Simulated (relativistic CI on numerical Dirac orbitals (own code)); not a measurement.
## Inner-shell lines of Ni XIV

These numbers are calculated, not measured: Dirac-Coulomb-Breit CI, KLI orbitals optimised for each configuration, model QED (radiative potential, 1s self-energy scaled to tabulated hydrogen-like ionisation energies), unscaled Slater integrals (own radial code, finite nucleus).

CI space (outside the closed core 2s2 2p6): 1s²3s²3p³, 1s3s²3p⁴, 1s3s²3p³4p, 1s²3s3p⁴, 1s3s3p⁴4p, 1s3s3p⁵. Levels of other configurations are missing.

The table holds the strongest lines. The upper levels have an inner-shell vacancy. Auger decay, open to those above the ionisation limit, is not computed, and radiative decays to configurations outside the model are missing too. Absolute energies can be off by a few tenths of a per cent, and with unscaled integrals term splittings come out 10 to 25 % too wide, so close lines can change order. LS names give the leading component, which can be well under half, for lower levels too. Brackets number the levels in order of energy.

```
E (eV)                   Upper                 Lower   A (s⁻¹)  gA (s⁻¹)
8333.3     1s3s²3p⁴ ²P3/2 [17]  1s²3s²3p³ ²P°3/2 [5]  2.78e+13  1.11e+14
8335.5     1s3s²3p⁴ ²P1/2 [18]  1s²3s²3p³ ²P°3/2 [5]  4.78e+13  9.57e+13
8336.2     1s3s²3p⁴ ²D5/2 [19]  1s²3s²3p³ ²P°3/2 [5]  3.29e+13  1.97e+14
8336.9     1s3s²3p⁴ ²P1/2 [18]  1s²3s²3p³ ²P°1/2 [4]  7.41e+13  1.48e+14
8337.0     1s3s²3p⁴ ²D3/2 [20]  1s²3s²3p³ ²P°3/2 [5]  1.33e+13  5.33e+13
8338.3     1s3s²3p⁴ ²D3/2 [20]  1s²3s²3p³ ²P°1/2 [4]  3.40e+13  1.36e+14
8339.3     1s3s²3p⁴ ²P3/2 [17]  1s²3s²3p³ ²D°5/2 [3]  7.21e+13  2.88e+14
8340.2     1s3s²3p⁴ ²P3/2 [17]  1s²3s²3p³ ²D°3/2 [2]  8.17e+13  3.27e+14
8341.2     1s3s²3p⁴ ⁴P5/2 [14]  1s²3s²3p³ ⁴S°3/2 [1]  5.20e+13  3.12e+14
8342.2     1s3s²3p⁴ ²D5/2 [19]  1s²3s²3p³ ²D°5/2 [3]  7.24e+13  4.35e+14
8342.4     1s3s²3p⁴ ²P1/2 [18]  1s²3s²3p³ ²D°3/2 [2]  9.03e+13  1.81e+14
8343.0     1s3s²3p⁴ ²D3/2 [20]  1s²3s²3p³ ²D°5/2 [3]  5.24e+13  2.10e+14
8343.4     1s3s²3p⁴ ⁴P3/2 [15]  1s²3s²3p³ ⁴S°3/2 [1]  5.50e+13  2.20e+14
8343.9     1s3s²3p⁴ ²D3/2 [20]  1s²3s²3p³ ²D°3/2 [2]  2.74e+13  1.10e+14
8344.3     1s3s²3p⁴ ⁴P1/2 [16]  1s²3s²3p³ ⁴S°3/2 [1]  5.40e+13  1.08e+14
8344.4     1s3s²3p⁴ ²S1/2 [21]  1s²3s²3p³ ²P°3/2 [5]  9.63e+13  1.93e+14
8344.6     1s3s3p⁵ ⁴P°5/2 [22]    1s²3s3p⁴ ⁴P5/2 [6]  7.29e+13  4.37e+14
8346.5     1s3s3p⁵ ⁴P°3/2 [23]    1s²3s3p⁴ ⁴P5/2 [6]  4.83e+13  1.93e+14
8559.4   1s3s3p⁴4p ⁴D°7/2 [89]    1s²3s3p⁴ ⁴P5/2 [6]  1.40e+13  1.12e+14
8560.1   1s3s3p⁴4p ⁴D°5/2 [90]    1s²3s3p⁴ ⁴P5/2 [6]  2.14e+13  1.28e+14
8560.7   1s3s3p⁴4p ⁴P°3/2 [91]    1s²3s3p⁴ ⁴P5/2 [6]  2.13e+13  8.52e+13
8561.6   1s3s²3p³4p ⁴P3/2 [32]  1s²3s²3p³ ⁴S°3/2 [1]  1.59e+13  6.37e+13
8561.7   1s3s²3p³4p ⁴P5/2 [33]  1s²3s²3p³ ⁴S°3/2 [1]  1.74e+13  1.04e+14
8561.8   1s3s²3p³4p ²F7/2 [50]  1s²3s²3p³ ²D°5/2 [3]  1.43e+13  1.15e+14
8562.9   1s3s²3p³4p ²F5/2 [51]  1s²3s²3p³ ²D°3/2 [2]  2.22e+13  1.33e+14
8563.4   1s3s²3p³4p ²F5/2 [53]  1s²3s²3p³ ²D°5/2 [3]  1.07e+13  6.44e+13
8563.7   1s3s²3p³4p ²D3/2 [52]  1s²3s²3p³ ²D°3/2 [2]  1.77e+13  7.07e+13
8564.0   1s3s²3p³4p ²D5/2 [72]  1s²3s²3p³ ²P°3/2 [5]  1.72e+13  1.03e+14
8564.2   1s3s²3p³4p ²D5/2 [55]  1s²3s²3p³ ²D°5/2 [3]  1.22e+13  7.31e+13
8564.4   1s3s²3p³4p ²D3/2 [73]  1s²3s²3p³ ²P°3/2 [5]  1.24e+13  4.97e+13
8564.8   1s3s²3p³4p ²F7/2 [58]  1s²3s²3p³ ²D°5/2 [3]  1.39e+13  1.11e+14
8565.0   1s3s²3p³4p ²D5/2 [75]  1s²3s²3p³ ²P°3/2 [5]  8.23e+12  4.94e+13
8565.7  1s3s3p⁴4p ⁴D°7/2 [101]    1s²3s3p⁴ ⁴P5/2 [6]  1.05e+13  8.40e+13
8566.0   1s3s²3p³4p ⁴P5/2 [37]  1s²3s²3p³ ⁴S°3/2 [1]  1.05e+13  6.30e+13
8567.0   1s3s²3p³4p ²P3/2 [79]  1s²3s²3p³ ²P°3/2 [5]  1.49e+13  5.95e+13
```

The run behind this needed 0.42 s (wall time) on one thread (processor not recorded).
